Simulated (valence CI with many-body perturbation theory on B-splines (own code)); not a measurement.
**Fr23+: E2, M1 decay**

Method: valence CI with perturbative core correlation (CI+MBPT): four valence electrons over a frozen Dirac-Fock core [Kr] 4d10 4f14, a basis of 11 s, 11 p, 9 d, 7 f, 5 g, 2 h, 1 i functions for each j, with the one-electron correlation potential Σ1, the two-electron term Σ2, the three-electron term Σ3, Breit, model QED; selected CI, second order for the rest (own B-spline code, finite nucleus).

No measured spectrum was set against this ion. As an estimate, levels hold to about 250 cm⁻¹ or 0.2 % of their energy and the worst to 1 %, as in measured heavy ions of charge 2 to 7. The list stops below the first excitations out of the core.

Lines 1 to 8 of 8 in falling wavelength, among levels below 838710 cm⁻¹, chosen from the decays that carry over 1 % of a level's rate. Wavelengths and rates use the calculated energies, so an error of 2000 cm⁻¹ moves a line at 27.24 nm by 0.54 % and its rate by three times that or more. Electric multipoles are in the length gauge, E1 and E2 with the static RPA response of the core. Weak lines are less certain than strong ones. Lines between different terms over intervals too small for the method are left out, as are lines whose strength nearly cancels.

Levels are named by their leading jj configuration (3d3/2^4 stands for four electrons in 3d with j = 3/2), which in mixed levels can hold well under half, so a name can repeat and another be missing.

| λ vac (nm) | Upper | Lower | Type | A (s⁻¹) | Branch % |
| --- | --- | --- | --- | --- | --- |
| 28.38 | (5s^2 5p1/2 5p3/2) J=1 | (5s^2 5p1/2^2) J=0 | M1 | 5.36e+05 | 100.0 |
| 27.24 | (5s^2 5p3/2^2) J=2 | (5s^2 5p1/2 5p3/2) J=2 | M1 | 4.48e+05 | 43.5 |
| 27.24 | (5s^2 5p3/2^2) J=2 | (5s^2 5p1/2 5p3/2) J=2 | E2 | 7.55e+04 | 7.3 |
| 26.95 | (5s^2 5p1/2 5p3/2) J=2 | (5s^2 5p1/2^2) J=0 | E2 | 4.07e+04 | 99.9 |
| 25.93 | (5s^2 5p3/2^2) J=2 | (5s^2 5p1/2 5p3/2) J=1 | M1 | 4.69e+05 | 45.5 |
| 25.93 | (5s^2 5p3/2^2) J=2 | (5s^2 5p1/2 5p3/2) J=1 | E2 | 3.75e+04 | 3.6 |
| 24.53 | (5s^2 5p3/2^2) J=0 | (5s^2 5p1/2 5p3/2) J=2 | E2 | 1.69e+05 | 12.6 |
| 23.46 | (5s^2 5p3/2^2) J=0 | (5s^2 5p1/2 5p3/2) J=1 | M1 | 1.17e+06 | 87.4 |

Run time: the run behind this took 1.9 min on one thread of Arm Neoverse V1. The host was shared with other jobs.
